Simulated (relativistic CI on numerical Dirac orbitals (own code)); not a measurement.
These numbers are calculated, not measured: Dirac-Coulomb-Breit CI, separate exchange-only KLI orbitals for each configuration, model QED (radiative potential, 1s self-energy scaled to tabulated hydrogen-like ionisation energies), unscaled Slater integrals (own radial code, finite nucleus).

Configurations in the expansion (outside the closed core [Kr] 4d10): 4f¹⁴5s²5p², 4f¹⁴5s5p³, 4f¹⁴5s²5p5d, 4f¹⁴5s5p²5d, 4f¹⁴5s²5p5f, 4f¹³5s²5p³, 4f¹⁴5s5p²5f, 4f¹⁴5s²5p5g, 4f¹⁴5p³5d, 4f¹⁴5s²5p6s, 4f¹⁴5s5p5d², 4f¹⁴5s5p²5g, 4f¹⁴5s²5d5f, 4f¹³5s²5p²5d, 4f¹⁴5s²5p6p, 4f¹⁴5p³6s, 4f¹⁴5s5p²6s, 4f¹⁴5s²5p6d, 4f¹⁴5s5p5d6s, 4f¹⁴5s²5f6s, 4f¹⁴5p⁴, 4f¹³5p⁵, 4f¹⁴5s²5d², 4f¹⁴5s5d³, 4f¹⁴5s5d²5f, 4f¹⁴5p²5d², 4f¹⁴5p5d³, 4f¹⁴5p5d²5f, 4f¹³5p³5d², 4f¹⁴5s²5f², 4f¹⁴5s5d5f², 4f¹⁴5s5f³, 4f¹⁴5s²5d6s, 4f¹⁴5s5d²6s, 4f¹⁴5s5d5f6s, 4f¹⁴5p²5f², 4f¹⁴5p5d5f², 4f¹⁴5p5f³, 4f¹³5p³5f², 4f¹⁴5s²5g², 4f¹⁴5s5d5g², 4f¹⁴5s5f5g², 4f¹⁴5p³5f, 4f¹³5p⁴5f, 4f¹⁴5s²6s², 4f¹⁴5s5d6s², 4f¹⁴5s5f6s². Double excitations out of closed p, d and f shells are left out; levels of such configurations are missing from the list, as are those of other unlisted configurations, and high levels can miss mixing partners. These lack a partner that the ground configuration has and come out too high: 4f¹³5s²5p²5d, 4f¹⁴5s5p²5g, 4f¹⁴5s²5p5g, 4f¹⁴5s²5p6s, 4f¹⁴5s²5p6p.

At this charge energies of transitions that change n are usually good to better than 1 %, and those within a shell (Δn = 0) to a few per cent.

Outline of the computed level scheme of At XXII. Lowest level of each configuration: 4f¹⁴5s²5p² ³P0 at 0.000 eV; 4f¹⁴5s5p³ ³P°2 at 86.933 eV; 4f¹⁴5s²5p5d ³F°2 at 117.445 eV; 4f¹³5s²5p³ ³G5 at 139.327 eV; 4f¹⁴5s5p²5d ⁵F1 at 169.685 eV.

Some strong electric-dipole decays among the lowest 45 levels: 4f¹⁴5s²5p5d ³D°1 → 4f¹⁴5s²5p² ³P0 (6.6e+11 s⁻¹); 4f¹⁴5s²5p5d ³F°3 → 4f¹⁴5s²5p² ¹D2 (5.4e+11 s⁻¹); 4f¹⁴5s²5p5d ³P°0 → 4f¹⁴5s²5p² ³P1 (5.3e+11 s⁻¹); 4f¹⁴5s²5p5d ³P°1 → 4f¹⁴5s²5p² ³P1 (4.7e+11 s⁻¹); 4f¹⁴5s²5p5d ¹F°3 → 4f¹⁴5s²5p² ³P2 (4.5e+11 s⁻¹); 4f¹⁴5s5p³ ³P°2 → 4f¹⁴5s²5p² ³P2 (4.2e+11 s⁻¹); 4f¹⁴5s²5p5d ³D°2 → 4f¹⁴5s²5p² ¹D2 (3.3e+11 s⁻¹); 4f¹⁴5s5p³ ¹D°2 → 4f¹⁴5s²5p² ¹D2 (2.9e+11 s⁻¹).

LS names give the leading component of a level, which can be under half, so a name can repeat, a term be missing and a line seem to break the LS rules.

Run time: the calculation behind this took 15 s on one thread of Intel Xeon Platinum 8488C (Sapphire Rapids). The host was shared with other jobs.
